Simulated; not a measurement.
A set of 12 reactions (group exchange), with CCSD(T)/CBS values in kJ/mol:

```csv
reaction,ΔE
`C/C=C/[SiH2]N` + SiH₄ → `C/C=C/[SiH2][SiH3]` + NH₃,48.1
`CN[SiH2]BN` + `CCN` → `NBCCN` + `CN[SiH3]`,-14.7
`CC(Cl)[CH2][AlH2]` + CH₄ → `CC(C)[CH2][AlH2]` + HCl,1.7
`[CH3][GaH][SnH3]` + `C=C=C(N)F` → `C=C=[C](F)[SnH3]` + `[CH3][GaH][NH2]`,-33.7
`[SiH3]N([SiH3])BCl` + `[SiH3][SiH3]` → `[SiH3][SiH2]BCl` + `[SiH3]N[SiH3]`,139.3
`[SiH3]N([SiH3])BCl` + `CC(C)C` → `CC(C)BCl` + `CN([SiH3])[SiH3]`,171.1
`CCSBCl` + CH₄ → `CBSCC` + HCl,90.2
`C[CH2][Ge]([F])([F])[F]` + `CC(C)C` → `CC(C)(C)[CH2][Ge]([F])([F])[F]` + CH₄,-21.3
`[NH2][Al]([AlH2])[GaH2]` + `C1CO1` → `[GaH2][CH]1CO1` + `[NH2][AlH][AlH2]`,40.1
`NC[SiH](F)Br` + `CC` → `CC[SiH](F)Br` + CH₃NH₂,-6.8
`N[SiH2][GeH2][Cl]` + `O[SiH2]S` → `N[SiH2][SiH](O)S` + `[Cl][GeH3]`,27.0
`C[SiH](F)SS` + `C=C=C` → `C=C=C[SiH](C)F` + `SS`,46.6
```

Calculated with an electronic-structure code (gas phase, PBE0-D4/def2-TZVP geometries, no zero-point term in ΔE). CBS: MP2 limit from def2 TZ/QZ plus the TZ coupled-cluster correction, frozen cores. This one scheme is used for every species. Double bonds are as drawn, so ΔE can hold a change between cis and trans. DFT in def2-TZVPP. Elements past krypton have def2 core potentials. For Br, Ga, Ge, Sn outer-core shells are correlated without core-valence functions, which leaves a few kJ/mol of doubt a bond. Scalar relativity is left out up to krypton. Each species was taken in one conformer, which may not be the lowest.

(1) Give the mean, mean absolute and largest difference (level minus CCSD(T)/CBS, kJ/mol) for: PBE-D4, ωB97X-V, ωB97M-V, B2PLYP, r2SCAN, PBE0, HF/def2-TZVPP, SCS-MP2/def2-TZVPP, CCSD(T)/def2-TZVPP, HF/def2-QZVPP, MP2/def2-QZVPP, HF/CBS(def2), MP2/CBS(def2), CCSD/CBS(def2). (Best estimate.)

The largest T1 diagnostic in the set is 0.014, for `[SiH3][SiH2]BCl` (customary mark 0.02).

CCSD(T)/CBS is a level of theory with its own doubt, and the functionals carry their triple-zeta basis error, so these figures describe this set and don't rank the functionals.

Results:

(1) Computed: 
| level | mean | mean absolute | largest |
| --- | --- | --- | --- |
| PBE-D4 | 1.9 | 8.7 | 23.0 |
| ωB97X-V | 0.2 | 2.5 | 9.7 |
| ωB97M-V | 1.5 | 2.8 | 10.8 |
| B2PLYP | 2.3 | 3.2 | 10.1 |
| r2SCAN | 2.6 | 4.4 | 15.4 |
| PBE0 | 2.7 | 7.6 | 26.4 |
| HF/def2-TZVPP | 3.7 | 8.5 | 25.6 |
| SCS-MP2/def2-TZVPP | 0.2 | 3.5 | 10.5 |
| CCSD(T)/def2-TZVPP | -0.6 | 1.2 | -3.5 |
| HF/def2-QZVPP | 3.4 | 8.7 | 26.4 |
| MP2/def2-QZVPP | 0.3 | 4.1 | -7.7 |
| HF/CBS(def2) | 3.4 | 8.7 | 26.5 |
| MP2/CBS(def2) | 0.6 | 4.1 | -7.5 |
| CCSD/CBS(def2) | 0.1 | 2.0 | 4.6 |

Wall times of runs on species here (2 to 20 atoms): PBE-D4/def2-TZVPP single point (43 runs), 0.25 to 8.5 s each on 2 to 4 threads, plus one NVIDIA H100 GPU for one of the runs; wB97X-V/def2-TZVPP single point (43 runs), 0.6 to 22 s each on 2 to 4 threads, plus one NVIDIA H100 GPU for one of the runs; MP2/def2-QZVPP single point (35 runs), 4.9 to 68 s each on 2 to 4 threads, plus one NVIDIA H100 GPU for 2 of the runs; PBE0-D4/def2-TZVP vibrational analysis (35 runs), 1.5 s to 8.3 min each on 2 to 4 threads. They ran on various AMD EPYC, Arm Neoverse and Intel Xeon processors (where recorded). Some hosts and some GPUs were shared, so the times are rough. The program was a development build.
